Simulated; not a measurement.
Question: Isoelectronic series with 17 electrons, each ion in its NIST ground configuration. Method: scalar-relativistic Kohn-Sham, PBEsol, spin-polarised, spherical densities, finite nucleus; open shells are filled with parallel spins first (spin-orbit coupling, left out, can overturn this in heavy ions); Fermi nuclear charge, rms radius of each element as measured or else 0.836 A^(1/3) + 0.57 fm; computed with a radial shooting solver on a logarithmic mesh with Libxc functionals. Total energies (hartree) and orbital eigenvalues (hartree):

ion    configuration  E (hartree)    3p down      3p up    3s down      3s up
Cl      [Ne] 3s2 3p5   -460.74821   -0.29748   -0.32909   -0.73871   -0.77370
Ti5+    [Ne] 3s2 3p5   -845.60745   -4.01723   -4.07816   -4.92828   -4.99115
Co10+   [Ne] 3s2 3p5  -1353.66509  -10.67873  -10.76689  -12.09689  -12.18600
Ge15+   [Ne] 3s2 3p5  -1986.54974  -20.19804  -20.31298  -22.18150  -22.29637
Rb20+   [Ne] 3s2 3p5  -2746.58365  -32.57655  -32.71818  -35.21412  -35.35472
Mo25+   [Ne] 3s2 3p5  -3636.67116  -47.83679  -48.00516  -51.25653  -51.42300
Ag30+   [Ne] 3s2 3p5  -4660.33318  -66.01249  -66.20775  -70.39189  -70.58451
Te35+   [Ne] 3s2 3p5  -5821.75917  -87.14601  -87.36835  -92.72406  -92.94320
La40+   [Ne] 3s2 3p5   -7125.9213  -111.2875  -111.5372  -118.3798  -118.6259
Sm45+   [Ne] 3s2 3p5   -8578.6396  -138.4948  -138.7721  -147.5112  -147.7849
Ho50+   [Ne] 3s2 3p5  -10186.8410  -168.8336  -169.1388  -180.3021  -180.6039
Hf55+   [Ne] 3s2 3p5  -11958.6271  -202.3777  -202.7112  -216.9721  -217.3027
Ir60+   [Ne] 3s2 3p5  -13903.7232  -239.2094  -239.5716  -257.7877  -258.1479
Pb65+   [Ne] 3s2 3p5  -16033.5466  -279.4200  -279.8114  -303.0692  -303.4597
Fr70+   [Ne] 3s2 3p5  -18361.6826  -323.1108  -323.5320  -353.2048  -353.6264
U75+    [Ne] 3s2 3p5  -20904.9718  -370.3931  -370.8446  -408.6785  -409.1321
Bk80+   [Ne] 3s2 3p5  -23685.1223  -421.3887  -421.8714  -470.1138  -470.6002
Bh90+   [Ne] 3s2 3p5  -30060.7672  -535.0736  -535.6212  -614.0328  -614.5864

Estimate the row of No85+ ([Ne] 3s2 3p5).

Answer: E (hartree) -26726.1300; 3p down -476.2331; 3p up -476.7478; 3s down -538.2396; 3s up -538.7594.

Timing: 19 timed runs behind this took 0.09 to 0.11 s of wall time each (median 0.09 s), on one thread (processor not recorded).
